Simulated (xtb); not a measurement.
CH$_{3}$Cd (SMILES [CH3][Cd+]), charge +1, singlet, geometry from GFN2-xTB (such geometries of metal compounds can be far from the true shape). Base run: GFN1-xTB (xtb 6.7.1).

xtb was given this input:
```
$ xtb mol.xyz --gfn 1 --chrg 1 --uhf 0 --json

# file mol.xyz
5

Cd    -0.24990741    -0.15685804    -0.19594938
C      1.26333355     0.79294976     0.99056455
H      1.79956127    -0.02050473     1.49205259
H      0.72593198     1.44551340     1.68777248
H      1.89006125     1.34647864     0.28235779
```

The base run was repeated with changes; each row names its change, and settings that it needs were set with it.

```json
[
 {"change": "base", "ΔE vs base (eV)": "0.00", "SCF cycles": "9", "outcome": "converged"},
 {"change": "charge = 1; multiplicity = 5", "ΔE vs base (eV)": "15.13", "SCF cycles": "34", "outcome": "converged"},
 {"change": "charge = 2; multiplicity = 2", "ΔE vs base (eV)": "22.20", "SCF cycles": "8", "outcome": "converged"},
 {"change": "charge = 3; multiplicity = 1", "ΔE vs base (eV)": "-", "SCF cycles": "-", "outcome": "not converged"},
 {"change": "charge = 0; multiplicity = 2", "ΔE vs base (eV)": "-10.96", "SCF cycles": "9", "outcome": "converged"},
 {"change": "charge = 1; multiplicity = 3", "ΔE vs base (eV)": "4.47", "SCF cycles": "8", "outcome": "converged"},
 {"change": "charge = 2; multiplicity = 4", "ΔE vs base (eV)": "27.79", "SCF cycles": "8", "outcome": "converged"}
]
```

All states are at the same geometry, so the differences are vertical. In GFN-xTB differences between charges lack an empirical shift and aren't ionisation energies, and spin states lack spin polarisation.
